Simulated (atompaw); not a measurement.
# Logarithmic derivatives: platinum, PAW (atompaw)

platinum (Pt), PAW, made with atompaw 4.2.0.5 (PBEsol, scalar-relativistic). Core [Kr] 4d10 4f14, reference 5s2 5p6 5d9 6s1 6p0. Waves: 5s (bound): rc 1.10 bohr; 6s (bound): rc 1.35 bohr; 5p (bound): rc 1.40 bohr; 6p (bound, empty): rc 2.10 bohr; 5d (bound): rc 2.10 bohr; 5d channel at 1.96 Ry: rc 2.10 bohr. Local part: ultrasoft scheme with l = 3 at 1 Ry, radius 2.00 bohr. Core correction: smooth core density matched at 2.05 bohr. Augmentation charge: sinc compensation charge, radius 1.65 bohr; PAW radius 2.10 bohr; waves and projectors: custom rrkj vanderbiltortho.

The phase is arctan(r·u′/u) with u = r·R(r), unwrapped; energies in Ry, scanned from -9 to 5 Ry. A pole is an energy at which the radial function vanishes at the test radius. The pseudo phase is shifted by a multiple of π to meet the all-electron one at the reference energy, and phase errors are pseudo minus all-electron; the curves can meet again beyond the range given. Levels narrower than the energy grid can be missing from the lists of poles.

Problem. For each channel, where are the poles, and over which energies does the pseudopotential scatter like the atom?

Solution.

| channel | radius (bohr) | reference energy (Ry) | poles, all-electron | poles, pseudo | unbroken range about the reference energy with phases within 0.05 rad | phase error 1 Ry above the reference energy (rad) |
| --- | --- | --- | --- | --- | --- | --- |
| s | 2.11 | -0.42 | -7.42, 4.62 | -7.42, 4.22 | the whole range | -0.005 |
| p | 2.11 | -0.06 | -3.88 | -3.88 | below 1.6 | -0.007 |
| d | 2.11 | -0.45 | 0.60 | 0.60 | below 3.9 | -0.001 |

Phases in the p channel:

```tsv
E (Ry)	all-electron	pseudo
-9.00	1.397	1.395
-8.52	1.391	1.389
-8.04	1.383	1.381
-7.56	1.375	1.373
-7.08	1.364	1.362
-6.60	1.351	1.349
-6.12	1.333	1.331
-5.64	1.306	1.304
-5.16	1.257	1.254
-4.68	1.103	1.099
-4.20	-1.058	-1.059
-3.72	-1.636	-1.637
-3.24	-1.724	-1.725
-2.76	-1.769	-1.770
-2.28	-1.804	-1.806
-1.80	-1.839	-1.840
-1.32	-1.877	-1.878
-0.84	-1.925	-1.925
-0.36	-1.987	-1.987
0.12	-2.076	-2.076
0.60	-2.216	-2.218
1.08	-2.457	-2.468
1.56	-2.892	-2.936
2.04	-3.496	-3.581
2.52	-3.965	-4.049
3.00	-4.229	-4.300
3.48	-4.380	-4.443
3.96	-4.474	-4.534
4.44	-4.538	-4.598
4.92	-4.585	-4.648
```

The atompaw run behind this took 9.7 s (wall time) on one thread (processor not recorded).
